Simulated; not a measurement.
The numbers below are computed, except where a source is named.
All-electron atom: Pa+ in [Rn] 5f2 7s2. Code: a radial shooting solver on a logarithmic mesh with Libxc functionals. Model: scalar-relativistic Kohn-Sham, Wu-Cohen GGA, spin-polarised, spherical densities, point nucleus; open shells are filled with parallel spins first (spin-orbit coupling, left out, can overturn this in heavy ions).

Normalised radial functions P(r) = r R(r), r in bohr:

```
   r/bohr * 5f down (the largest magnitude, 0.841, reaches the edge; | marks zero)
 0.001427                             *
 0.001949                             *
 0.002684                             *
 0.003697                             *
  0.00505                             *
 0.006955                             *
 0.009502                             *
  0.01309                             *
  0.01788                             *
  0.02462                             *
   0.0339                             *
  0.04632                             |*
  0.06378                             |*
  0.08714                             |  *
     0.12                             |     *
   0.1653                             |         *
   0.2258                             |            *
   0.3109                             |          *
   0.4247                             | *
   0.5849                  *          |
   0.8055      *                      |
      1.1  *                          |
    1.515     *                       |
     2.07            *                |
    2.851                   *         |
    3.895                        *    |
    5.364                           * |
    7.387                             *
    10.09                             *
```

5f down (empty): eigenvalue -8.961 eV, 1 radial node at r = 0.449 bohr, <r> = 1.57 bohr, 90 % of the charge inside 2.59 bohr.

The calculation behind this took 0.34 s on one thread (processor not recorded).
